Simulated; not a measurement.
One composition, many first guesses: [B3H4O3]+, drawn as B1OB[OH+]BO1. Multiplicity 1 throughout.

Atoms are numbered as in this geometry, which each start damages in one way:

```xyz
10

B     -1.0596     1.1757    -0.2758
O     -1.4541    -0.1238    -0.0909
B     -0.6601    -1.1350     0.1503
O      0.7533    -0.8358     0.2036
B      1.2170     0.5202    -0.0080
O      0.2887     1.4180    -0.2201
H     -1.8273     2.0234    -0.4866
H     -1.0093    -2.2337     0.3175
H      1.3883    -1.5382     0.4062
H      2.3632     0.7291     0.0039
```
Charge +1, spin multiplicity 1.

The numbers are results of PBE0/def2-TZVP, restricted, not measurements.

|  | start | first stationary point | final structure | point group | ΔE (kcal/mol) |
|---|---|---|---|---|---|
| A | all coordinates scaled by 1.25 | minimum | same bonds | C2v | 0.0 |
| B | bond B1-H7 stretched by 0.9 A | minimum | same bonds | C2v | 0.0 |
| C | positions of B5 and O6 exchanged | minimum | OB1BOB[OH+]1 | Cs | 33.3 |
| D | positions of B1 and O6 exchanged | minimum | OB1B[OH+]BO1 | Cs | 35.6 |
| E | all coordinates scaled by 0.88 | minimum | same bonds | C2v | 0.0 |

ΔE is the electronic energy of the final structure above the lowest one found. Bonds are judged by distance (1.2 times the sum of covalent radii, 1.32 for bridging hydrogen, 1.5 where pieces are held stiffly; atoms across a flat four-ring of two O, N, S or halogen bridges, and doubly bridged s-block atoms, are not joined). These are local relaxations, not a global search.
